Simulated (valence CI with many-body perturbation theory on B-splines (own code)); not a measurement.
Lv CIII: calculated level list

Level of theory: relativistic CI+MBPT: four valence electrons over a frozen Dirac-Fock core [Ne], a basis of 9 s, 9 p, 8 d, 6 f, 3 g, 1 h functions for each j, with the one-electron correlation potential Σ1, the two-electron term Σ2, the three-electron term Σ3, Breit, model QED; selected CI, second order for the rest, scaled by the run's own slope (own B-spline code, finite nucleus).

No measured spectrum was set against this ion. As an estimate, large intervals hold to a few tenths of a per cent, small ones and those within an open d or f shell to about a per cent. The start configuration was taken from a lighter ion of the sequence.

Levels 1 to 43 of 43, with energies above the lowest level, (3s^2 3p1/2^2) J=0. "Leading %" is the weight of the configuration and term that name the level; weights of strongly mixed levels are sums over their largest components and can fall short, so below about 35 % the name and the second component can differ from the true leading terms, or belong to a minority configuration. In the jj column 3d3/2^4 stands for four electrons in 3d with j = 3/2. Lifetimes count E1, E2, E3, M1 and M2 decay at the calculated energies, and are blank where another channel may lead or the interval is too uncertain; long ones can be off by a factor of two.

| No. | Configuration | Term | J | E (× 10³ cm⁻¹) | Leading % | g | Lifetime | Leading jj |
| --- | --- | --- | --- | --- | --- | --- | --- | --- |
| 1 | 3s2.3p2 | 3P | 0 | 0.00 | 67 |  |  | 3s^2 3p1/2^2 (100 %) |
| 2 | 3s2.3p2 | 3P | 1 | 29604 | 100 | 1.469 | 4.09 ps | 3s^2 3p1/2 3p3/2 (100 %) |
| 3 | 3s2.3p2 | 1D | 2 | 29706 | 66 | 1.126 | 23.2 ps | 3s^2 3p1/2 3p3/2 (100 %) |
| 4 | 3s.3p3 | 3P° | 2 | 32285 | 49 | 1.454 | 13.1 ps | 3s 3p1/2^2 3p3/2 (98 %) |
| 5 | 3s.3p3 | 1P° | 1 | 32609 | 25 | 1.046 | 17.4 fs | 3s 3p1/2^2 3p3/2 (76 %) |
| 6 | 3s2.3p.3d | 3F° | 2 | 32743 | 74 | 0.734 | 31.2 ps | 3s^2 3p1/2 3d3/2 (98 %) |
| 7 | 3s2.3p.3d | 3D° | 1 | 33528 | 38 | 0.881 | 2.00 fs | 3s^2 3p1/2 3d3/2 (76 %) |
| 8 | 3s.3p2.3d | 3D | 1 | 35510 | 49 | 0.459 | 7.20 ps | 3s 3p1/2^2 3d3/2 (100 %) |
| 9 | 3s.3p2.3d | 3D | 2 | 35630 | 30 | 1.067 | 4.31 ps | 3s 3p1/2^2 3d3/2 (100 %) |
| 10 | 3s2.3p.3d | 3P° | 2 | 38201 | 48 | 1.259 | 218 fs | 3s^2 3p1/2 3d5/2 (100 %) |
| 11 | 3s2.3p.3d | 3F° | 3 | 38246 | 46 | 1.073 | 249 fs | 3s^2 3p1/2 3d5/2 (100 %) |
| 12 | 3s.3p2.3d | 3D | 3 | 40893 | 40 | 1.300 | 249 fs | 3s 3p1/2^2 3d5/2 (100 %) |
| 13 | 3s.3p2.3d | 3D | 2 | 41125 | 27 | 1.028 | 226 fs | 3s 3p1/2^2 3d5/2 (100 %) |
| 14 | 3s2.3p2 | 3P | 2 | 59484 | 66 | 1.295 | 948 fs | 3s^2 3p3/2^2 (99 %) |
| 15 | 3s2.3p2 | 1S | 0 | 59776 | 66 |  | 1.13 ps | 3s^2 3p3/2^2 (99 %) |
| 16 | 3s.3p3 | 3D° | 2 | 61720 | 50 | 1.494 | 19.4 fs | 3s 3p1/2 3p3/2^2 (95 %) |
| 17 | 3s.3p3 | 3D° | 3 | 62002 | 96 | 1.283 | 26.4 fs | 3s 3p1/2 3p3/2^2 (96 %) |
| 18 | 3s.3p3 | 3P° | 0 | 62122 | 82 |  | 16.1 fs | 3s 3p1/2 3p3/2^2 (82 %) |
| 19 | 3s.3p3 | 1D° | 2 | 62315 | 52 | 1.091 | 7.95 fs | 3s 3p1/2 3p3/2^2 (67 %) |
| 20 | 3s.3p3 | 3P° | 1 | 62359 | 25 | 1.229 | 10.6 fs | 3s 3p1/2 3p3/2^2 (74 %) |
| 21 | 3s.3p3 | 3P° | 1 | 62554 | 35 | 1.293 | 3.00 fs | 3s 3p1/2 3p3/2^2 (99 %) |
| 22 | 3s2.3p.3d | 3F° | 3 | 62945 | 50 | 1.041 | 4.54 fs | 3s^2 3p3/2 3d3/2 (96 %) |
| 23 | 3s2.3p.3d | 3P° | 1 | 63107 | 40 | 1.099 | 2.24 fs | 3s^2 3p3/2 3d3/2 (74 %) |
| 24 | 3s2.3p.3d | 3D° | 2 | 63109 | 34 | 1.029 | 1.84 fs | 3s^2 3p3/2 3d3/2 (62 %) |
| 25 | 3s2.3p.3d | 3P° | 0 | 63116 | 81 |  | 2.86 fs | 3s^2 3p3/2 3d3/2 (81 %) |
| 26 | 3s.3p2.3d | 5F | 2 | 64696 | 35 | 1.072 | 72.6 fs | 3s 3p1/2 3p3/2 3d3/2 (86 %) |
| 27 | 3s.3p2.3d | 5D | 0 | 64774 | 76 |  | 305 fs | 3s 3p1/2 3p3/2 3d3/2 (96 %) |
| 28 | 3s.3p2.3d | 5D | 1 | 64801 | 47 | 1.057 | 143 fs | 3s 3p1/2 3p3/2 3d3/2 (100 %) |
| 29 | 3s.3p2.3d | 5F | 3 | 64881 | 38 | 1.079 | 120 fs | 3s 3p1/2 3p3/2 3d3/2 (100 %) |
| 30 | 3p4 | 3P | 2 | 65104 | 36 | 1.230 | 10.7 fs | 3p1/2^2 3p3/2^2 (54 %) |
| 31 | 3s.3p2.3d | 3G | 4 | 65130 | 34 | 1.099 | 2.04 ps | 3s 3p1/2 3p3/2 3d3/2 (100 %) |
| 32 | 3s.3p2.3d | 3F | 2 | 65327 | 52 | 0.890 | 8.27 fs | 3s 3p1/2 3p3/2 3d3/2 (86 %) |
| 33 | 3p4 | 1S | 0 | 65336 | 41 |  | 9.32 fs | 3p1/2^2 3p3/2^2 (62 %) |
| 34 | 3s.3p2.3d | 1F | 3 | 65463 | 29 | 1.002 | 3.74 fs | 3s 3p1/2 3p3/2 3d3/2 (100 %) |
| 35 | 3s.3p2.3d | 3D | 1 | 65555 | 36 | 0.861 | 3.40 fs | 3s 3p1/2 3p3/2 3d3/2 (100 %) |
| 36 | 3s.3p2.3d | 3D | 3 | 65582 | 27 | 1.124 | 3.88 fs | 3s 3p1/2 3p3/2 3d3/2 (100 %) |
| 37 | 3s.3p2.3d | 3P | 1 | 65603 | 28 | 1.474 | 3.85 fs | 3s 3p1/2 3p3/2 3d3/2 (100 %) |
| 38 | 3s.3p2.3d | 3D | 2 | 65671 | 19 | 1.233 | 2.52 fs | 3s 3p1/2 3p3/2 3d3/2 (84 %) |
| 39 | 3s.3p2.3d | 3F | 2 | 65994 | 19 | 0.985 | 1.92 fs | 3s 3p1/2 3p3/2 3d3/2 (58 %) |
| 40 | 3s.3p2.3d | 3D | 1 | 66051 | 33 | 0.997 | 1.83 fs | 3s 3p1/2 3p3/2 3d3/2 (100 %) |
| 41 | 3s.3p2.3d | 3P | 0 | 66113 | 31 |  | 2.23 fs | 3s 3p1/2 3p3/2 3d3/2 (37 %) |
| 42 | 3s2.3d2 | 3F | 2 | 66616 | 40 | 0.850 | 1.31 fs | 3s^2 3d3/2^2 (57 %) |
| 43 | 3s2.3d2 | 3P | 0 | 66995 | 39 |  | 1.22 fs | 3s^2 3d3/2^2 (63 %) |

The ionisation energy to 3s2.3p 2P°_1/2 of the next ion comes out as 21402 eV. All 43 levels together are meant to be complete up to 67736 × 10³ cm⁻¹.

The calculation behind this needed 49 s on one thread of Arm Neoverse N1. The host was shared with other jobs, which can slow a run.
